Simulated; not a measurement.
Stepwise reaction of `C[S][Mg][S]C` with hydrogen fluoride, as a gas-phase model of exchange steps in deposition or etching. ΔE in kJ/mol; ΔG adds harmonic PBE0-D4 terms to CCSD(T)/CBS, at 1 bar.

Calculated with an electronic-structure code (gas phase, PBE0-D4/def2-TZVP geometries, no zero-point term in ΔE). CBS: MP2 limit from def2 TZ/QZ plus the TZ coupled-cluster correction, frozen cores. This one scheme is used for every species. DFT in def2-TZVPP. B3LYP here is the variant with VWN-RPA as its local correlation; programs differ in this. For Mg outer-core shells are correlated without core-valence functions, which leaves a few kJ/mol of doubt a bond. One conformer a species, not always the lowest.

```
step                                    reaction  PBE-D4  B3LYP-D4  ωB97M-V  CCSD(T)/CBS  ΔG(400 K)
   2  `C[S][Mg][F]` + H–F → `[F][Mg][F]` + CH₃SH   -58.4     -66.0    -64.2        -61.0      -60.4
```

Problem. Give the row of step 1, `C[S][Mg][S]C` + H–F → `C[S][Mg][F]` + CH₃SH. (Estimate.)

Solution. The program gave:
```csv
step,reaction,PBE-D4,B3LYP-D4,ωB97M-V,CCSD(T)/CBS,ΔG(400 K)
1,`C[S][Mg][S]C` + H–F → `C[S][Mg][F]` + CH₃SH,-61.3,-69.2,-67.1,-60.4,-66.1
```

Problem. By hand: ΔE of the 2 steps together at CCSD(T)/CBS.

Solution. (-60.4) + (-61.0) = -121.4 kJ/mol, or -60.7 kJ/mol a step.

In ΔE the steps differ by no more than 0.6 kJ/mol. All are downhill at CCSD(T)/CBS. ΔG lies between -66.1 and -60.4 kJ/mol a step. PBE-D4 differs from CCSD(T)/CBS by -0.9 to 2.6 kJ/mol a step. Isolated molecules leave out the surface, adducts and barriers. Largest T1 diagnostic: 0.012.

Wall-clock times of runs on species here (2 to 11 atoms): PBE0-D4/def2-TZVPP single point (5 runs), 0.15 to 2.8 s each; B3LYP-D4/def2-TZVPP single point (5 runs), 0.25 to 4.3 s each; CCSD(T)/def2-TZVPP single point (5 runs), 0.25 to 58 s each; PBE0-D4/def2-TZVP vibrational analysis (5 runs), 1.2 to 94 s each. They ran on 2 to 4 threads of Intel Xeon 6975P-C (where recorded). Some hosts were shared, so the times are rough. The program was a development build.
